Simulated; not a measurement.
Consider the formal exchange of groups at the Si–N bond: `C[SiH](S)N[SiH3]` + `CN[SiH2]Cl` → `CN[SiH]([SiH3])Cl` + `C[SiH](N)S`.

Calculated with an electronic-structure code (gas phase, PBE0-D4/def2-TZVP geometries, no zero-point term in ΔE). CCSD(T)/CBS is the MP2 limit (def2-TZVPP, def2-QZVPP) plus CCSD(T) − MP2 in def2-TZVPP, frozen cores. Functionals use def2-TZVPP. One conformer a species, not always the lowest.

`C[SiH](S)N[SiH3]`:

Z-matrix (Å, degrees):
```
C
Si 1 1.860
H 1 1.094 2 111.1
H 1 1.092 2 109.7 3 -119.7
H 1 1.093 2 111.4 3 120.9
S 2 2.144 1 112.6 3 176.9
N 2 1.722 1 107.9 3 -59.5
H 2 1.487 1 111.2 3 63.9
H 6 1.344 2 94.6 1 61.5
Si 7 1.728 2 129.2 1 0.2
H 7 1.010 2 115.7 1 -175.3
H 10 1.489 7 112.5 2 -63.1
H 10 1.485 7 107.6 2 177.2
H 10 1.488 7 111.5 2 57.2
```

`CN[SiH2]Cl`:

```xyz
10

C     0.841    1.083    0.338
N     0.241    0.168   -0.614
Si   -0.697   -1.175   -0.170
Cl   -2.539   -0.713    0.666
H     0.180    1.913    0.612
H     1.772    1.498   -0.057
H     1.089    0.542    1.254
H     0.070    0.581   -1.518
H    -0.976   -1.964   -1.390
H     0.020   -1.933    0.879
```

`CN[SiH]([SiH3])Cl`:

Z-matrix (Å, degrees):
```
C
N 1 1.449
H 1 1.093 2 110.9
H 1 1.096 2 113.0 3 122.0
H 1 1.093 2 109.7 3 -118.3
Si 2 1.702 1 124.8 3 147.7
H 2 1.009 1 113.4 3 -57.2
Cl 6 2.087 2 114.1 1 68.3
Si 6 2.339 2 111.5 1 -50.4
H 6 1.483 2 106.5 1 -175.4
H 9 1.488 6 110.7 2 -58.6
H 9 1.488 6 110.3 2 61.8
H 9 1.486 6 109.1 2 -178.8
```

`C[SiH](N)S`:

Z-matrix (Å, degrees):
```
C
Si 1 1.860
H 1 1.092 2 110.3
H 1 1.094 2 111.0 3 119.5
H 1 1.092 2 110.7 3 -119.8
N 2 1.709 1 107.8 3 178.2
S 2 2.146 1 113.8 3 61.9
H 2 1.493 1 109.0 3 -55.1
H 6 1.006 2 121.8 1 -176.0
H 6 1.006 2 121.3 1 30.1
H 7 1.343 2 94.1 1 -95.6
```

```tsv
level	ΔE (kcal/mol)
r2SCAN	12.7
MP2/def2-TZVPP	16.6
HF/def2-QZVPP	18.5
MP2/def2-QZVPP	16.5
```

Q: What does CCSD(T)/CBS give? (An estimate is asked.)

A: Computed: +14.5 kcal/mol. The listed levels differ from it by -1.8, 2.1, 4.0, 2.0 kcal/mol.

Largest T1 diagnostic among the species: 0.011.

In def2-TZVPP, CCSD(T) changes the Hartree–Fock value by −3.3 kcal/mol (the triples alone add −0.4 kcal/mol) and MP2 changes it by −1.6 kcal/mol. From PBE to PBE0 (25 % exact exchange), in def2-TZVPP and without D4, ΔE moves by +1.6 kcal/mol.

CCSD(T)/CBS has its own doubt, a few kJ/mol and more with outer-core shells, so smaller differences from it don't rank the levels.

Wall-clock times of runs on species here (10 to 14 atoms): PBE0-D4/def2-TZVPP single point (4 runs), 2.1 to 3.6 s each on 2 to 4 threads, plus one NVIDIA H100 GPU for one of the runs; MP2/def2-QZVPP single point (4 runs), 3.7 to 24 s each on 2 to 4 threads, plus one NVIDIA H100 GPU for one of the runs; CCSD(T)/def2-TZVPP single point (4 runs), 5.5 s to 2.5 min each on 2 to 4 threads, plus one NVIDIA H100 GPU for one of the runs; PBE0-D4/def2-TZVP vibrational analysis (2 runs), 2.5 to 6.6 min each on 2 to 4 threads. They ran on various AMD EPYC, Arm Neoverse and Intel Xeon processors (where recorded). Some hosts and some GPUs were shared with other jobs. The program was a development build.
